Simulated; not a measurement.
`[OH][SnH2][NH][SiH3]` + `[SiH3]C[SeH]` → `[SiH3]C[Se][SiH3]` + `[NH2][SnH2][OH]`  (ligand exchange at the Si–N bond)

Computed with an electronic-structure code on PBE0-D4/def2-TZVP structures; ΔE is electronic, products minus reactants. CBS: MP2 limit from def2 TZ/QZ plus the TZ coupled-cluster correction, frozen cores. DFT in def2-TZVPP. B3LYP here is the variant with VWN-RPA as its local correlation; programs differ in this. Elements past krypton have def2 core potentials. For Se, Sn outer-core shells are correlated without core-valence functions, which leaves a few kJ/mol of doubt a bond. Scalar relativity is left out up to krypton. Each species was taken in one conformer, which may not be the lowest.

`[OH][SnH2][NH][SiH3]`:

Z-matrix (Å, degrees):
```
Sn
N 1 2.016
O 1 1.967 2 108.6
H 1 1.702 2 106.5 3 118.9
H 1 1.698 2 110.5 3 -111.7
Si 2 1.717 1 128.0 3 -102.1
H 2 1.010 1 114.4 3 71.5
H 3 0.960 1 113.2 2 55.3
H 6 1.491 2 113.1 1 114.1
H 6 1.490 2 112.7 1 -124.7
H 6 1.488 2 106.7 1 -5.2
```

`[SiH3]C[SeH]`:

```xyz
9

Si   -0.373   -1.000   -0.213
C    -0.240    0.710    0.542
Se    0.904    1.875   -0.536
H    -0.990   -0.909   -1.559
H    -1.201   -1.889    0.650
H     0.988   -1.588   -0.333
H    -1.217    1.198    0.539
H     0.122    0.692    1.570
H     2.007    0.912   -0.661
```

`[SiH3]C[Se][SiH3]`:

Z-matrix (Å, degrees):
```
Si
C 1 1.876
H 1 1.491 2 110.3
H 1 1.484 2 109.2 3 119.8
H 1 1.485 2 109.9 3 -119.9
Se 2 1.973 1 110.7 3 -180.0
H 2 1.091 1 113.1 3 57.4
H 2 1.092 1 111.1 3 -63.5
Si 6 2.270 2 97.9 1 -85.8
H 9 1.483 6 105.5 2 -174.3
H 9 1.485 6 112.7 2 65.8
H 9 1.487 6 109.9 2 -55.2
```

`[NH2][SnH2][OH]`:

Z-matrix (Å, degrees):
```
Sn
O 1 1.966
N 1 2.010 2 104.3
H 1 1.715 2 105.9 3 -121.4
H 1 1.703 2 108.7 3 114.2
H 2 0.959 1 112.7 3 131.9
H 3 1.010 1 116.0 2 -88.4
H 3 1.010 1 114.8 2 143.2
```

| level | ΔE (kJ/mol) | difference from CCSD(T)/CBS |
| --- | --- | --- |
| PBE-D4 | -4.7 | -10.9 |
| r2SCAN-D4 | 2.7 | -3.5 |
| PBE0-D4 | -1.5 | -7.7 |
| B3LYP-D4 | 5.7 | -0.5 |
| ωB97X-V | 7.8 | 1.6 |
| ωB97M-V | 7.8 | 1.6 |
| B2PLYP | 9.5 | 3.3 |
| PBE0 | 0.1 | -6.1 |
| B3LYP | 8.4 | 2.2 |
| HF/def2-TZVPP | 17.9 | 11.7 |
| CCSD/def2-TZVPP | 12.4 | 6.2 |
| CCSD(T)/def2-TZVPP | 10.6 | 4.4 |
| HF/def2-QZVPP | 19.2 | 13.0 |
| HF/CBS(def2) | 19.4 | 13.2 |
| MP2/CBS(def2) | 4.3 | -1.9 |
| CCSD/CBS(def2) | 8.0 | 1.8 |
| CCSD(T)/CBS | 6.2 | 0 |

Largest T1 diagnostic among the species: 0.013.

In def2-TZVPP, CCSD(T) changes the Hartree–Fock value by −7.3 kJ/mol (the triples alone add −1.8 kJ/mol) and MP2 changes it by −9.2 kJ/mol. From PBE to PBE0 (25 % exact exchange), in def2-TZVPP and without D4, ΔE moves by +3.2 kJ/mol.

CCSD(T)/CBS has its own doubt, a few kJ/mol and more with outer-core shells, so smaller differences from it don't rank the levels.

Wall times of runs on species here (8 to 12 atoms): PBE-D4/def2-TZVPP single point (4 runs), 2.4 to 3.3 s each; r2SCAN-D4/def2-TZVPP single point (4 runs), 4.3 to 7 s each; wB97X-V/def2-TZVPP single point (4 runs), 8 to 12 s each; wB97M-V/def2-TZVPP single point (4 runs), 11 to 16 s each; PBE0-D4/def2-TZVP relaxation (4 runs), 26 to 45 s each; CCSD(T)/def2-TZVPP single point (4 runs), 75 s to 3.7 min each. They ran on 2 to 4 threads of AMD EPYC 7B13 or Arm Neoverse V1. The hosts were shared with other jobs. The program was a development build.
